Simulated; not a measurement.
Computed with an electronic-structure code on PBE0-D4/def2-TZVP structures; ΔE is electronic, products minus reactants. CCSD(T)/CBS adds triple-zeta CCSD(T) − MP2 to the extrapolated MP2 energy (def2 sets, frozen cores). This one scheme is used for every species. Functionals use def2-TZVPP. B3LYP here is the variant with VWN-RPA as its local correlation; programs differ in this. Each species was taken in one conformer, which may not be the lowest.

Reaction (silylene formation by 1,1-elimination): `C[SiH2]O[SiH2]O` → `C[SiH2]O` + `O[SiH]`

`C[SiH2]O[SiH2]O`:

```xyz
13

C    -0.074    1.946   -0.105
Si   -1.141    0.528   -0.663
O    -0.302   -0.886   -0.664
Si    0.932   -1.661    0.061
O     0.831   -1.601    1.698
H     0.292    1.782    0.912
H    -0.646    2.877   -0.114
H     0.789    2.073   -0.764
H    -1.634    0.750   -2.047
H    -2.313    0.382    0.242
H     2.214   -0.995   -0.261
H     0.891   -3.063   -0.421
H     0.160   -2.133    2.128
```

`C[SiH2]O`:

```xyz
9

C    -0.530   -0.097    1.042
Si    0.509    0.363   -0.434
O     0.594   -0.848   -1.554
H    -0.522    0.713    1.777
H    -0.145   -0.999    1.525
H    -1.570   -0.279    0.759
H     1.915    0.608   -0.027
H    -0.049    1.603   -1.050
H    -0.203   -1.064   -2.038
```

`O[SiH]`:

Z-matrix (Å, degrees):
```
O
Si 1 1.657
H 1 0.961 2 114.2
H 2 1.532 1 94.4 3 180.0
```

| level | ΔE (kJ/mol) | difference from CCSD(T)/CBS |
| --- | --- | --- |
| PBE-D4 | 296.9 | -20.1 |
| r2SCAN-D4 | 329.5 | 12.5 |
| PBE0-D4 | 316.9 | -0.1 |
| B3LYP-D4 | 311.6 | -5.4 |
| ωB97X-V | 323.5 | 6.5 |
| ωB97M-V | 308.7 | -8.3 |
| B2PLYP | 310.1 | -6.9 |
| PBE | 286.6 | -30.4 |
| r2SCAN | 326.5 | 9.5 |
| PBE0 | 307.7 | -9.3 |
| B3LYP | 295.4 | -21.6 |
| HF/def2-TZVPP | 325.6 | 8.6 |
| MP2/def2-TZVPP | 329.0 | 12.0 |
| SCS-MP2/def2-TZVPP | 321.8 | 4.8 |
| CCSD/def2-TZVPP | 312.5 | -4.5 |
| CCSD(T)/def2-TZVPP | 311.5 | -5.5 |
| HF/def2-QZVPP | 327.5 | 10.5 |
| MP2/def2-QZVPP | 332.8 | 15.8 |
| SCS-MP2/def2-QZVPP | 325.9 | 8.9 |
| HF/CBS(def2) | 327.8 | 10.8 |
| MP2/CBS(def2) | 334.5 | 17.5 |
| CCSD/CBS(def2) | 317.9 | 0.9 |
| CCSD(T)/CBS | 317.0 | 0 |

Largest T1 diagnostic among the species: 0.016.

The D4 term adds +16.2 kJ/mol with B3LYP and +9.2 kJ/mol with PBE0; it sums over pairs of atoms, weighted by their polarisabilities, and B3LYP, whose exchange is more repulsive, gets the larger term. From PBE to PBE0 (25 % exact exchange), in def2-TZVPP and without D4, ΔE moves by +21.1 kJ/mol.

CCSD(T)/CBS has its own doubt, a few kJ/mol and more with outer-core shells, so smaller differences from it don't rank the levels.

Wall-clock times of runs on species here (4 to 13 atoms): PBE-D4/def2-TZVPP single point (3 runs), 0.4 to 4.2 s each on 2 to 4 threads; r2SCAN-D4/def2-TZVPP single point (3 runs), 0.8 to 7.5 s each on 2 to 4 threads; wB97X-V/def2-TZVPP single point (3 runs), 0.95 to 7.5 s each on 2 to 4 threads; CCSD(T)/def2-QZVPP single point (2 runs), 8.5 to 12 s each on 2 to 4 threads, plus one NVIDIA H100 GPU for one of the runs; PBE0-D4/def2-TZVP relaxation (3 runs), 2.1 to 53 s each on 2 to 4 threads; PBE0-D4/def2-TZVP vibrational analysis (2 runs), 6 s to 2.1 min each on 2 to 4 threads. They ran on AMD EPYC 9R45 or Arm Neoverse V2 (where recorded). Some hosts and some GPUs were shared with other jobs. The program was a development build.
